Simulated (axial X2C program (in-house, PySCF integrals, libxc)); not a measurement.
## Which molecule has these constants?

All values come from calculations with an in-house all-electron X2C program for linear molecules (integrals from PySCF), spin-free (one-electron X2C) or two-component (2c: spin–orbit coupling with atomic mean-field Coulomb and Gaunt terms, which also bring small scalar terms), in Dyall basis sets with cores contracted in-house; open shells are unrestricted.

A two-component PBE0 calculation in a Dyall 3-zeta basis gave Re = 1.784 Å, ωe = 757.3 cm⁻¹, De = 3.78 eV, Ω = 4.

Task: Which molecule is it?
A. OsF⁺
B. HgF⁺
C. TaF⁺
D. ReF⁺
E. AtF⁺

Result: A. The others have TaF⁺ 1.765 Å and 813.5 cm⁻¹ (Ω = 3/2); ReF⁺ 1.805 Å and 757.2 cm⁻¹ (Ω = 5/2); HgF⁺ 1.908 Å and 611.6 cm⁻¹ (Ω = 0); AtF⁺ 1.966 Å and 620.5 cm⁻¹ (Ω = 3/2).

Each entry is the lowest single determinant of a limited PBE0 search at one distance. De goes to single-determinant-based atoms at the same level (for ions the charge split of lowest energy) and is withheld (n/a) where an atom does not fit its ground term or J level. Main or longest-lived isotopes. One determinant is a doubtful description, or other states lie close, for OsF⁺, TaF⁺, ReF⁺; these need not be ground states, and all values refer to the states named. Some open-shell Ω = 0 determinants are out of reach, so the Ω given for OsF⁺ need not be the lowest component. With several unpaired electrons the Ω given is that of one determinant, not necessarily of the lowest component. Some light 2c atoms are not at their ground J level, so De misses part of their lowering (0.04 eV or less). The functionals have no current term, which raises determinants with orbital currents.

Timing: 5 timed runs behind this (inputs of 2 atoms) needed 7 to 14 s of wall time each (median 8.6 s), on one thread of various Arm Neoverse and Intel Xeon processors. The hosts were shared, so the times are rough.
